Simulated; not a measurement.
Results of a calculation; reference values are marked as such.
Problem. Species: the neptunium ion Np57+. Configuration: [Kr]. Level of theory: Dirac Kohn-Sham, relativistic LDA (MacDonald-Vosko exchange, VWN5 correlation), spin-unpolarised, spherical densities, finite nucleus; Fermi nuclear charge, rms radius 5.7436 fm (a radial shooting solver on a logarithmic mesh with Libxc functionals).

Spin-orbit splittings of the eigenvalues, e(l+1/2) - e(l-1/2), with zeta = 2 splitting/(2l+1) and mean radii in bohr:

| shell | occ. | splitting (eV) | zeta (eV) | <r> j=l-1/2 | <r> j=l+1/2 |
|---|---|---|---|---|---|
| 2p | 6 | ? | ? | 0.04513 | 0.05539 |
| 3p | 6 | 953.6 | 635.8 | 0.1344 | 0.1518 |
| 3d | 10 | 196.3 | 78.53 | 0.1304 | 0.1355 |
| 4p | 6 | 323.4 | 215.6 | 0.2814 | 0.3066 |

Estimate the 2p splitting.

Solution. 3981 eV (zeta = 2654 eV).

Timing: the calculation behind this took 0.08 s (wall time) on one thread (processor not recorded).
